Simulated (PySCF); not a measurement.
**Excitation energies in several basis sets**

Compound: C2H4N2Si2.
SMILES: `N#C[SiH2][SiH2]C#N`

TDDFT with PBE0 (PySCF), vertical singlets, core orbitals frozen in the response, spherical d and f functions. The structure is a single PBE0-D3(BJ)/def2-SVP conformer in the gas phase; no vibrational or solvent corrections.

```
      basis  functions  diffuse  S1 (eV)  S2 (eV)  S3 (eV)  S4 (eV)  S5 (eV)  LUMO (eV)  α (au)
     6-31G*        100       no     6.70     6.71     6.99     7.00     7.11      -1.10    71.8
   def2-SVP        112       no     6.62     6.65     6.96     6.98     7.13      -1.25    75.2
    6-31+G*        124      yes     6.63     6.66     6.94     6.95     7.07      -1.35    80.1
  def2-SVPD        160      yes     6.54     6.60     6.88     6.90     7.01      -1.40    85.5
aug-cc-pVDZ        182      yes     6.54     6.60     6.87     6.88     7.00      -1.37    87.1
  def2-TZVP        222       no     6.47     6.52     6.81     6.84     6.95      -1.43    82.8
 def2-TZVPD        270      yes     6.44     6.50     6.79     6.82     6.92      -1.47    86.9
```

**Question.** Compare the sets with the largest diffuse one.

**Answer.** States are compared by their number. Against the largest diffuse basis here (def2-TZVPD, itself not a converged limit), sets without diffuse functions differ by up to 0.26 eV in S1 and 0.21 eV in S5; the smaller diffuse sets differ by up to 0.19 and 0.15 eV. State by state, the largest deviation of a set without diffuse functions is S1 0.26, S2 0.21, S3 0.21, S4 0.18, S5 0.21 eV. The same number needn't mean the same state in each row. Against def2-TZVPD the polarisability deviates by -17% in 6-31G*, -13% in def2-SVP, -8% in 6-31+G*, -2% in def2-SVPD, 0% in aug-cc-pVDZ, -5% in def2-TZVP. A single + in a Pople set puts diffuse functions on heavy atoms only.

Wall times with 10 atoms in the input: TDDFT PBE0/6-31G*, 11 s; TDDFT PBE0/def2-SVP, 12 s; TDDFT PBE0/6-31+G*, 17 s; TDDFT PBE0/aug-cc-pVDZ, 44 s; TDDFT PBE0/def2-TZVP, 60 s; TDDFT PBE0/def2-TZVPD, 67 s; TDDFT PBE0/def2-SVPD, 2.4 min. They ran on one thread of Arm Neoverse V1. This isn't a like-for-like benchmark. The hosts were shared, so the times are rough.
